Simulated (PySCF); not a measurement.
This PySCF input asks for the NMR shieldings of `CC(=O)C[O][Ge]1([F])[CH2]C[CH2]1`, C$_{6}$H$_{11}$FGeO$_{2}$; the geometry comes from GFN2-xTB.

```python
import basis_set_exchange as bse
import numpy as np
from pyscf import gto, dft
from pyscf.prop import nmr

atoms = """
C     3.432537   -1.127914    0.649334
C     2.050239   -0.609844    0.391644
O     1.097301   -1.326765    0.204803
C     1.888141    0.894907    0.362472
O     0.575322    1.287856    0.163321
Ge   -0.673001    0.253800   -0.667409
F     0.177192   -0.191924   -2.218529
C    -2.143802   -0.953446    0.106499
C    -3.085074    0.255445    0.082925
C    -2.429909    1.252477   -0.887012
H     3.816209   -0.727768    1.584707
H     3.421649   -2.213723    0.688958
H     4.093943   -0.803709   -0.151005
H     2.236458    1.311176    1.316909
H     2.533792    1.282210   -0.437962
H    -2.015526   -1.422627    1.075895
H    -2.415911   -1.711862   -0.621154
H    -3.140870    0.695540    1.078257
H    -4.092823   -0.017398   -0.229030
H    -2.809408    1.142436   -1.900199
H    -2.525381    2.292838   -0.593895
"""
names = dict.fromkeys(["C", "O", "Ge", "F", "H"], "pcSseg-1")
basis = {el: gto.basis.parse(bse.get_basis(n, elements=[el], fmt="nwchem")) for el, n in names.items()}
mol = gto.M(atom=atoms, basis=basis, charge=0, verbose=0)
mf = dft.RKS(mol, xc="PBE0")
mf.grids.level = 2
mf.grids.alignment = dft.numint.BLKSIZE   # the property module wants whole blocks of grid points
mf.conv_tol = 1e-9
mf.kernel()

calc = nmr.RKS(mf)   # GIAO
C = mf.mo_coeff
Co = C[:, mf.mo_occ > 0]
resp = mf.gen_response(singlet=True, hermi=2)
def vind(x):   # induced exchange potential for any number of trial vectors
    d = np.einsum("pi,xij,qj->xpq", C, 2 * x.reshape(-1, C.shape[1], Co.shape[1]), Co, optimize=True)
    return np.einsum("xpq,pi,qj->xij", resp(d - d.transpose(0, 2, 1)), C, Co, optimize=True).ravel()
mo1, _ = nmr.rhf.solve_mo1(calc, with_cphf=vind)
sigma = calc.kernel(mo1)
for i, s in enumerate(sigma):   # ppm
    w = np.linalg.eigvalsh((s + s.T) / 2)
    print("%2d %-2s iso %8.1f  s11 %8.1f  s22 %8.1f  s33 %8.1f" % (i, mol.atom_pure_symbol(i), w.mean(), *w))
```

**Question.** Give the expected output.

**Answer.** 
```
 0 C  iso    160.7  s11    139.7  s22    148.2  s33    194.2
 1 C  iso    -32.2  s11   -117.5  s22    -83.1  s33    103.9
 2 O  iso   -267.7  s11   -766.8  s22   -392.1  s33    356.0
 3 C  iso    111.5  s11     83.9  s22     98.0  s33    152.5
 4 O  iso    267.5  s11    192.9  s22    277.5  s33    332.1
 5 Ge iso   1267.1  s11   1118.5  s22   1289.6  s33   1393.2
 6 F  iso    299.2  s11    249.9  s22    266.1  s33    381.6
 7 C  iso    121.0  s11     31.2  s22    159.1  s33    172.6
 8 C  iso    167.1  s11    157.3  s22    169.9  s33    174.0
 9 C  iso    130.0  s11     47.0  s22    168.5  s33    174.5
10 H  iso     29.5  s11     25.9  s22     28.6  s33     34.0
11 H  iso     29.4  s11     25.3  s22     28.1  s33     34.7
12 H  iso     29.4  s11     26.2  s22     28.4  s33     33.7
13 H  iso     26.9  s11     21.5  s22     26.3  s33     32.9
14 H  iso     26.8  s11     21.9  s22     25.5  s33     33.1
15 H  iso     28.4  s11     22.2  s22     27.6  s33     35.3
16 H  iso     27.9  s11     23.0  s22     27.9  s33     32.8
17 H  iso     30.1  s11     26.3  s22     27.8  s33     36.3
18 H  iso     29.9  s11     25.5  s22     27.1  s33     37.1
19 H  iso     28.5  s11     23.8  s22     28.0  s33     33.7
20 H  iso     28.8  s11     22.9  s22     27.3  s33     36.3
```

These numbers come from an equivalent density-fitted implementation of the same equations, which agrees with the script to about 0.01 ppm for H and up to a few tenths of a ppm for heavy atoms, so last digits may differ.

Relativistic effects, spin–orbit coupling among them, are left out; they matter for Ge and for the light atoms bonded to it.

Size and cost of the density-fitted run: 249 basis functions, 79 s wall time on 1 thread of an Arm Neoverse V1, shared host; peak memory 1.1 GiB.
